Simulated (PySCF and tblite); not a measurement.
Results of a calculation; reference values are marked as such.
System: C₅H₁₀BNSi, numbered as in [NH2:1][B:2]1[CH:3]=[CH:4][CH2:5][SiH2:6][CH:7]=[CH:8]1.

The path came from a restrained scan, a climbing-image band and a saddle search at GFN2-xTB; energies are PBE/pcSseg-1 + D3(BJ), IEF-PCM dimethylsulfoxide//GFN2-xTB, thermal terms GFN2-xTB. Rate constants are transition-state-theory values, counting equivalent paths, without tunnelling. (PySCF 2.14 with density fitting, tblite 0.8.)

**Question.** Estimate the barrier and the room-temperature rate of the inversion of the 7-membered ring (2–3–4–5–6–7–8).

**Answer.** The electronic barrier is 4.6 kcal/mol and ΔG‡(298 K) 4.8 kcal/mol, over a C1 saddle with an imaginary mode of 96i cm⁻¹ (GFN2-xTB). With 2 equivalent paths, k is 3.8×10⁹ s⁻¹, a mean lifetime of the start of 260 ps against this motion.

Cost: the calculation behind this (18 atoms in its input) took 79 s (wall time) on one thread of Intel Xeon Platinum 8488C, with a peak memory of 0.9 GiB. The host was shared with other jobs, which can slow a run.
